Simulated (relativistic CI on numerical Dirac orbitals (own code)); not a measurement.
**Ds⁸⁴⁺: q coefficients and field-shift factors**

Method of calculation: Dirac-Coulomb-Breit CI, orbitals from a KLI potential per configuration, derivatives by finite differences, unscaled Slater integrals, QED left out (own radial code, finite nucleus).

CI space (outside the closed core [Ne]): 3s²3p⁶3d⁸, 3s²3p⁵3d⁹, 3s²3p⁴3d¹⁰, 3s3p⁶3d⁹, 3p⁶3d¹⁰, 3s3p⁵3d¹⁰, 3s²3p⁶3d⁷4s, 3s²3p⁶3d⁷4p. Levels of other configurations are missing.

With x = (α/α₀)² − 1 an excitation energy changes as ω = ω₀ + qx; K = 2q/ω₀ is the relative enhancement. Terms are leading LS components, so labels can repeat. The field-shift factor is F = δν/δ⟨r²⟩ for the transition from the lowest level.

Lowest level 3s²3p⁶3d⁸ ³F4.

| Level | ω₀ (cm⁻¹) | q (cm⁻¹) | K | F (GHz/fm²) |
| --- | --- | --- | --- | --- |
| 3s²3p⁶3d⁸ ¹D2 | 130681 | 22750 | 0.348 | 4.34 |
| 3s²3p⁶3d⁸ ¹S0 | 427475 | 61380 | 0.287 | 26.3 |
| 3s²3p⁶3d⁸ ³F3 | 3530395 | 3.734e+06 | 2.12 | 878 |
| 3s²3p⁶3d⁸ ³P2 | 3664220 | 3.743e+06 | 2.04 | 880 |
| 3s²3p⁶3d⁸ ¹G4 | 3709289 | 3.71e+06 | 2 | 884 |
| 3s²3p⁶3d⁸ ³P1 | 3750546 | 3.774e+06 | 2.01 | 889 |
| 3s²3p⁶3d⁸ ³F2 | 7157880 | 7.475e+06 | 2.09 | 1760 |
| 3s²3p⁶3d⁸ ³P0 | 7500095 | 7.52e+06 | 2.01 | 1780 |
| 3s²3p⁵3d⁹ ³F°4 | 8614647 | 4.278e+06 | 0.993 | 1660 |
| 3s²3p⁵3d⁹ ¹D°2 | 8758632 | 4.304e+06 | 0.983 | 1670 |
| 3s²3p⁵3d⁹ ³D°3 | 8975805 | 4.319e+06 | 0.962 | 1690 |
| 3s²3p⁵3d⁹ ¹P°1 | 9130846 | 4.347e+06 | 0.952 | 1630 |
| 3s²3p⁵3d⁹ ³D°2 | 12348663 | 8.027e+06 | 1.3 | 2550 |
| 3s²3p⁵3d⁹ ³F°3 | 12466568 | 8.019e+06 | 1.29 | 2540 |
| 3s²3p⁵3d⁹ ³P°0 | 12470269 | 8.06e+06 | 1.29 | 2550 |
| 3s²3p⁵3d⁹ ³P°1 | 12474408 | 8.037e+06 | 1.29 | 2550 |
| 3s²3p⁴3d¹⁰ ³P2 | 17673518 | 8.603e+06 | 0.974 | 3270 |
| 3s²3p⁴3d¹⁰ ¹S0 | 17961022 | 8.63e+06 | 0.961 | 3290 |
| 3s²3p⁵3d⁹ ³P°2 | 28940372 | 3.92e+07 | 2.71 | -54800 |
| 3s²3p⁵3d⁹ ³F°3 | 29011288 | 3.918e+07 | 2.7 | -54800 |
| 3s²3p⁶3d⁷4s ⁵F5 | 32011724 | -1.553e+07 | -0.97 | 103000 |
| 3s²3p⁶3d⁷4s ³F4 | 32067228 | -1.55e+07 | -0.966 | 103000 |
| 3s²3p⁶3d⁷4s ³P2 | 32229496 | -1.548e+07 | -0.961 | 103000 |

At this charge energies of transitions that change n are usually good to better than 1 %, and those within a shell (Δn = 0) to a few per cent.
